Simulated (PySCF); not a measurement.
Point-charge models of `C(CCC=C)C#C` against its computed dipole.

Coordinates (GFN2-xTB, Å) and charges (e) from the PBE0/pcSseg-1 density (PySCF):

```
atom       x       y       z  Mulliken      IAO  Hirshfeld  ESP-fitted
  C1   3.078   0.717   1.201   -0.3706  -0.2631    -0.1278     -0.4922
  C2   2.455   0.100   0.387   +0.1472  -0.0234    -0.0340     +0.0580
  C3   1.679  -0.650  -0.581   -0.1457  -0.2728    -0.0496     -0.2174
  C4   0.243  -0.882  -0.097   -0.2440  -0.2394    -0.0588     +0.0332
  C5  -0.523   0.436   0.048   -0.1875  -0.2602    -0.0691     +0.0838
  C6  -1.912   0.203   0.549   -0.2332  -0.1258    -0.0346     -0.1853
  C7  -3.008   0.478  -0.133   -0.1504  -0.3279    -0.1107     -0.4855
  H8   3.635   1.257   1.907   +0.0395  +0.1987    +0.0881     +0.3165
  H9   1.665  -0.099  -1.526   +0.1493  +0.1605    +0.0548     +0.1075
 H10   2.170  -1.612  -0.754   +0.1552  +0.1666    +0.0571     +0.1217
 H11   0.266  -1.397   0.866   +0.1281  +0.1376    +0.0392     +0.0334
 H12  -0.275  -1.524  -0.813   +0.1263  +0.1379    +0.0392     +0.0206
 H13  -0.559   0.948  -0.916   +0.1109  +0.1305    +0.0400     +0.0373
 H14   0.017   1.074   0.754   +0.1517  +0.1500    +0.0365     +0.0328
 H15  -1.980  -0.237   1.536   +0.1039  +0.1401    +0.0445     +0.1446
 H16  -2.966   0.914  -1.118   +0.1060  +0.1413    +0.0416     +0.1974
 H17  -3.991   0.286   0.261   +0.1133  +0.1495    +0.0436     +0.1936
```

Form Σ q r in debye for every column and set it beside the full dipole.

The full density gives (-0.12, -0.41, -0.33) D, 0.54 D in size; dipole vectors point from the negative to the positive end.

```tsv
scheme	μx	μy	μz	size (D)	share of the full size (%)	angle to the full dipole (°)
Mulliken	-1.88	-1.71	-2.76	3.75	696	24
IAO	-0.17	-0.54	-0.37	0.67	125	5
Hirshfeld	-0.05	-0.41	-0.35	0.54	100	8
ESP-fitted	-0.13	-0.40	-0.37	0.56	104	3
```

Which set comes closest?

Length of the difference vector: ESP-fitted 0.04 D, Hirshfeld 0.07 D, IAO 0.14 D, Mulliken 3.27 D. Closest: ESP-fitted. ESP charges are fitted to the potential around the molecule, whose slowest-falling term is the dipole's. The schemes that divide the density aren't constrained to reproduce the dipole.

What is left for the Hirshfeld atoms' own dipoles?

The shares of the density sum to the whole, so what Σ q r misses lies in dipoles about the nuclei. The atomic dipoles sum to (-0.12, -0.41, -0.33) − (-0.05, -0.41, -0.35) = (-0.07, 0.00, 0.02) D, 0.07 D in size.

With the origin at the mean of the coordinates, (0.000, 0.001, 0.092) Å, which are the largest single terms, by size, of the ESP-fitted dipole along the direction of the full one?

C1 +4.57, H8 -4.42, C7 -1.11, H10 +0.72, H16 +0.71 D; all 17 atoms together +0.56 D. The single terms depend on the origin, their sum doesn't.

Give the size of the full dipole in other units.

0.54 D = 0.212 au = 0.112 e·Å = 1.80 × 10⁻³⁰ C·m.

One conformer (not necessarily the lowest) at the GFN2-xTB geometry, without solvent, vibrations or thermal averaging.

Shape of the structure used: `[CH:1]#[C:2][CH2:3][CH2:4][CH2:5][CH:6]=[CH2:7]`: C2–C3–C4–C5 64°, C3–C4–C5–C6 -179°, C4–C5–C6–C7 -116°.

The PBE0/pcSseg-1 NMR shielding run behind this (17 atoms in its input) took 42 s of wall time on one thread of Intel Xeon at 2.7 GHz, with a peak memory of 0.7 GiB. The host was shared with other jobs, which can slow a run.
